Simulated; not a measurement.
All-electron atom: N6+ in 1s1.

Calculated with a radial shooting solver on a logarithmic mesh with Libxc functionals: scalar-relativistic Kohn-Sham, PBE, spin-unpolarised, spherical densities, point nucleus; without spin polarisation the odd electron is poorly described.

Energy parts (hartree):
| part | energy |
|---|---|
| total | -24.12623 |
| kinetic | 24.14098 |
| electron-nucleus | -48.65372 |
| Hartree | 2.16494 |
| exchange-correlation | -1.77842 |

Orbitals (lengths in bohr, moments of r in powers of bohr):
orbital  occ.  eigenvalue (hartree)    <r^4>
1s          1             -22.43325  0.01004

The highest occupied level is 1s at -610.44 eV. Summed over all electrons, <r^2> = 0.06297 bohr^2, which gives a Langevin (diamagnetic) susceptibility term of -0.0499 x 10^-6 cm^3/mol. For comparison, the ionisation energy in NIST's Atomic Spectra Database is 667.05 eV (theoretical). In exact Kohn-Sham theory the highest level is minus the ionisation energy, but local and semilocal functionals leave it too shallow, through self-interaction and a potential that decays too fast; potentials with the right tail come closer.

The run behind this took 0.02 s (wall time) on one thread (processor not recorded).
